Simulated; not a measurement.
## Nudged elastic band run: Cl2F2GaH3

The input (input.yaml):

```yaml
crystal:
  periodic: [false, false, false]
  atoms:
    - { symbol: Ga, position_ang: [-0.313617, -0.903058, 0.446992] }
    - { symbol: H, position_ang: [-1.22925, 0.423683, 0.376117] }
    - { symbol: Cl, position_ang: [-1.026943, -2.632631, -0.623777] }
    - { symbol: Cl, position_ang: [0.8503, -1.151734, 2.248075] }
    - { symbol: H, position_ang: [0.919047, 0.830562, -0.875514] }
    - { symbol: F, position_ang: [1.135171, -0.144822, -0.875159] }
    - { symbol: H, position_ang: [-0.525741, 1.539336, -0.123754] }
    - { symbol: F, position_ang: [0.190834, 2.038463, -0.573081] }
basis:
  gaussian: { orbitals: def2-SVP }
hamiltonian:
  xc: pbe
neb:
  order_check: false
  images: 9
  f_tol: 0.05
  max_iterations: 60
  final_atoms:
    - { symbol: Ga, position_ang: [0.51813745, -0.8508348, 0.09095326] }
    - { symbol: H, position_ang: [-2.30665895, 0.87124427, 0.52255946] }
    - { symbol: Cl, position_ang: [-1.18439782, -1.81946581, -0.76239289] }
    - { symbol: Cl, position_ang: [0.96953235, -0.73145728, 2.17316582] }
    - { symbol: H, position_ang: [1.41654951, 0.64522171, -1.11399782] }
    - { symbol: F, position_ang: [1.98121765, -0.73864951, -1.02881783] }
    - { symbol: H, position_ang: [-2.01790662, 1.5174164, 0.82331546] }
    - { symbol: F, position_ang: [0.62332744, 1.10632403, -0.70488645] }
  initial_path:
    images:
      - { positions_ang: [[-0.313617, -0.903058, 0.446992], [-1.22925, 0.423683, 0.376117], [-1.026943, -2.632631, -0.623777], [0.8503, -1.151734, 2.248075], [0.919047, 0.830562, -0.875514], [1.135171, -0.144822, -0.875159], [-0.525741, 1.539336, -0.123754], [0.190834, 2.038463, -0.573081]] }
      - { positions_ang: [[-0.28687311, -0.92419424, 0.42954157], [-1.25838402, 0.46122318, 0.34257231], [-1.03448858, -2.63051884, -0.61588022], [0.84200639, -1.07024946, 2.23063309], [0.93015975, 0.8507618, -0.86434521], [1.12468352, -0.15846516, -0.93128907], [-0.54997169, 1.48168986, -0.0889824], [0.23266874, 1.98955185, -0.50235107]] }
      - { positions_ang: [[-0.26012922, -0.94533047, 0.41209114], [-1.28751803, 0.49876336, 0.30902763], [-1.04203416, -2.62840669, -0.60798344], [0.83371277, -0.98876492, 2.21319118], [0.9412725, 0.8709616, -0.85317643], [1.11419604, -0.17210832, -0.98741914], [-0.57420239, 1.42404372, -0.05421081], [0.27450348, 1.9406407, -0.43162113]] }
      - { positions_ang: [[-0.23338533, -0.96646671, 0.39464071], [-1.31665205, 0.53630354, 0.27548294], [-1.04957974, -2.62629453, -0.60008666], [0.82541916, -0.90728037, 2.19574927], [0.95238526, 0.89116141, -0.84200764], [1.10370856, -0.18575148, -1.04354921], [-0.59843308, 1.36639759, -0.01943921], [0.31633822, 1.89172955, -0.3608912]] }
      - { positions_ang: [[-0.20664144, -0.98760294, 0.37719028], [-1.34578606, 0.57384372, 0.24193826], [-1.05712533, -2.62418237, -0.59218988], [0.81712555, -0.82579583, 2.17830736], [0.96349801, 0.91136121, -0.83083886], [1.09322108, -0.19939464, -1.09967927], [-0.62266377, 1.30875145, 0.01533238], [0.35817296, 1.84281841, -0.29016126]] }
      - { positions_ang: [[-0.17989755, -1.00873918, 0.35973985], [-1.37492008, 0.6113839, 0.20839357], [-1.06467091, -2.62207021, -0.5842931], [0.80883193, -0.74431129, 2.16086545], [0.97461076, 0.93156101, -0.81967007], [1.0827336, -0.2130378, -1.15580934], [-0.64689447, 1.25110531, 0.05010398], [0.4000077, 1.79390726, -0.21943133]] }
      - { positions_ang: [[-0.04029055, -0.97715831, 0.30598253], [-1.56126785, 0.66335597, 0.27122675], [-1.08861629, -2.46154933, -0.61991306], [0.84097202, -0.74174049, 2.16332553], [1.06299851, 0.87429315, -0.87853562], [1.26243041, -0.31816014, -1.13041104], [-0.9210969, 1.30436753, 0.20474627], [0.44467165, 1.65639061, -0.31652235]] }
      - { positions_ang: [[0.09931645, -0.94557743, 0.25222521], [-1.74761563, 0.71532805, 0.33405993], [-1.11256167, -2.30102845, -0.65553302], [0.8731121, -0.73916968, 2.1657856], [1.15138626, 0.81702529, -0.93740117], [1.44212722, -0.42328248, -1.10501274], [-1.19529933, 1.35762975, 0.35938857], [0.48933559, 1.51887397, -0.41361338]] }
      - { positions_ang: [[0.23892345, -0.91399655, 0.19846789], [-1.9339634, 0.76730012, 0.3968931], [-1.13650706, -2.14050757, -0.69115297], [0.90525218, -0.73659888, 2.16824567], [1.23977401, 0.75975743, -0.99626672], [1.62182403, -0.52840483, -1.07961443], [-1.46950176, 1.41089196, 0.51403086], [0.53399954, 1.38135732, -0.5107044]] }
      - { positions_ang: [[0.37853045, -0.88241568, 0.14471057], [-2.12031118, 0.81927219, 0.45972628], [-1.16045244, -1.97998669, -0.72677293], [0.93739227, -0.73402808, 2.17070575], [1.32816176, 0.70248957, -1.05513227], [1.80152084, -0.63352717, -1.05421613], [-1.74370419, 1.46415418, 0.66867316], [0.57866349, 1.24384067, -0.60779543]] }
      - { positions_ang: [[0.51813745, -0.8508348, 0.09095326], [-2.30665895, 0.87124427, 0.52255946], [-1.18439782, -1.81946581, -0.76239289], [0.96953235, -0.73145728, 2.17316582], [1.41654951, 0.64522171, -1.11399782], [1.98121765, -0.73864951, -1.02881783], [-2.01790662, 1.5174164, 0.82331546], [0.62332744, 1.10632403, -0.70488645]] }
```

Launched with:

```bash
$ dft run input.yaml --threads 2 --pin off --max-ram 3072MiB --backend cpu --events-out ev --progress --plain --runs-dir out
```

Output, in part (warnings, iteration lines, the closing report on the highest movable image, with atoms numbered from 0):

```
NEB end point (image 0): max|allowed force component| = 2.842e-2 eV/Å (the criterion of neb.relax_end_points is 1.000e-2)
NEB end point (image 10): max|allowed force component| = 1.971e-2 eV/Å (the criterion of neb.relax_end_points is 1.000e-2)
NEB iter   1: max|band force component| = 2.549e0 eV/Å  barrier→ = 0.9913 eV  barrier← = 1.3008 eV  Δτ_max = 0.2000 Å  (292 SCF iters)
NEB iter   2: max|band force component| = 1.161e0 eV/Å  barrier→ = 0.5542 eV  barrier← = 0.8638 eV  Δτ_max = 0.2000 Å  (277 SCF iters)
NEB iter   3: max|band force component| = 1.393e0 eV/Å  barrier→ = 0.6054 eV  barrier← = 0.9150 eV  Δτ_max = 0.0993 Å  (287 SCF iters)
NEB iter   4: max|band force component| = 9.022e-1 eV/Å  barrier→ = 0.5971 eV  barrier← = 0.9067 eV  Δτ_max = 0.0994 Å  (259 SCF iters)
NEB iter   5: max|band force component| = 7.011e-1 eV/Å  barrier→ = 0.5699 eV  barrier← = 0.8795 eV  Δτ_max = 0.0993 Å  (258 SCF iters)
NEB iter   6: max|band force component| = 9.110e-1 eV/Å  barrier→ = 0.5665 eV  barrier← = 0.8761 eV  Δτ_max = 0.0501 Å  (265 SCF iters)
NEB iter   7: max|band force component| = 8.153e-1 eV/Å  barrier→ = 0.5754 eV  barrier← = 0.8850 eV  Δτ_max = 0.0502 Å  (258 SCF iters)
NEB iter   8: max|band force component| = 6.127e-1 eV/Å  barrier→ = 0.5101 eV  barrier← = 0.8197 eV  Δτ_max = 0.0505 Å  (255 SCF iters)
NEB iter   9: max|band force component| = 5.516e-1 eV/Å  barrier→ = 0.4326 eV  barrier← = 0.7422 eV  Δτ_max = 0.1008 Å  (255 SCF iters)
NEB iter  10: max|band force component| = 1.043e0 eV/Å  barrier→ = 0.3096 eV  barrier← = 0.6192 eV  Δτ_max = 0.0503 Å  (255 SCF iters)
NEB iter  11: max|band force component| = 7.871e-1 eV/Å  barrier→ = 0.2172 eV  barrier← = 0.5267 eV  Δτ_max = 0.1007 Å  (261 SCF iters)
NEB iter  12: max|band force component| = 1.311e0 eV/Å  barrier→ = 0.1704 eV  barrier← = 0.4800 eV  Δτ_max = 0.1001 Å  (262 SCF iters)
NEB iter  13: max|band force component| = 8.498e-1 eV/Å  barrier→ = 0.1144 eV  barrier← = 0.4239 eV  Δτ_max = 0.1002 Å  (259 SCF iters)
NEB iter  14: max|band force component| = 3.582e-1 eV/Å  barrier→ = 0.0966 eV  barrier← = 0.4061 eV  CI = image 1  Δτ_max = 0.1981 Å  (254 SCF iters)
NEB iter  15: max|band force component| = 4.167e-1 eV/Å  barrier→ = 0.1496 eV  barrier← = 0.4591 eV  CI = image 1  Δτ_max = 0.1000 Å  (256 SCF iters)
NEB iter  16: max|band force component| = 3.979e-1 eV/Å  barrier→ = 0.1494 eV  barrier← = 0.4590 eV  CI = image 1  Δτ_max = 0.1004 Å  (253 SCF iters)
NEB iter  17: max|band force component| = 1.923e-1 eV/Å  barrier→ = 0.1541 eV  barrier← = 0.4637 eV  CI = image 1  Δτ_max = 0.0502 Å  (258 SCF iters)
NEB iter  18: max|band force component| = 8.503e-2 eV/Å  barrier→ = 0.1526 eV  barrier← = 0.4622 eV  CI = image 1  Δτ_max = 0.0271 Å  (252 SCF iters)
NEB iter  19: max|band force component| = 4.231e-2 eV/Å  barrier→ = 0.1522 eV  barrier← = 0.4618 eV  CI = image 1  Δτ_max = 0.0000 Å  (515 SCF iters)
Total energy: -82866.92661710 eV, -3045.3033839582 hartree
Atom 0 at    -0.122080    -0.900069     0.385070 Å, force    -0.019472     0.000759     0.002940 eV/Å
Atom 1 at    -1.122514     0.508274     0.393082 Å, force     0.022128    -0.029032     0.006058 eV/Å
Atom 2 at    -1.154281    -2.473088    -0.651391 Å, force     0.005677     0.004060     0.002017 eV/Å
Atom 3 at     0.798278    -1.125805     2.313452 Å, force    -0.002177    -0.004629     0.000876 eV/Å
Atom 4 at     0.820570     0.995759    -0.863279 Å, force     0.028847    -0.029025    -0.025831 eV/Å
Atom 5 at     1.188703    -0.131338    -0.808567 Å, force    -0.019290     0.027275     0.014086 eV/Å
Atom 6 at    -0.586185     1.218635    -0.080812 Å, force     0.011933     0.036533    -0.018957 eV/Å
Atom 7 at     0.177309     1.907431    -0.687656 Å, force    -0.027646    -0.005942     0.018810 eV/Å
Dipole moment:    -0.120081     0.338334    -0.081131 e Å
```

The forces met the threshold. The profile has 2 maxima (images 1, 5) with wells between them (image 4): this band takes more than one step, which may be the mechanism or a detour left from its start path. A vibrational analysis at the climbing image gives one clearly imaginary mode, 664i cm⁻¹: a first-order saddle point. The orbitals stay closed-shell, which can raise the energy where a bond breaks towards radicals; this wasn't checked here.

Final band (atoms are numbered from 1 in the order of the input):

| image | path coordinate (Å) | energy (eV) | Ga1–H2 (Å) | H5–F6 (Å) | H7–F8 (Å) |
| --- | --- | --- | --- | --- | --- |
| 0 | 0.00 | 0.000 | 1.61 | 1.00 | 0.98 |
| 1 | 0.54 | 0.152 | 1.73 | 1.19 | 1.19 |
| 2 | 1.05 | -0.038 | 1.98 | 1.50 | 1.66 |
| 3 | 1.55 | -0.077 | 2.09 | 1.59 | 1.86 |
| 4 | 2.06 | -0.086 | 2.14 | 1.61 | 1.95 |
| 5 | 2.56 | -0.053 | 2.36 | 1.59 | 2.10 |
| 6 | 3.07 | -0.078 | 2.58 | 1.55 | 2.17 |
| 7 | 3.57 | -0.186 | 2.86 | 1.54 | 2.29 |
| 8 | 4.08 | -0.275 | 3.15 | 1.49 | 2.50 |
| 9 | 4.59 | -0.306 | 3.41 | 1.50 | 2.87 |
| 10 | 5.09 | -0.310 | 3.34 | 1.50 | 3.08 |

Time of the run: 5.8 min on 2 threads of Intel(R) Xeon(R) Platinum 8375C CPU @ 2.90GHz (Ice Lake) (shared host), peak memory 0.19 GiB.
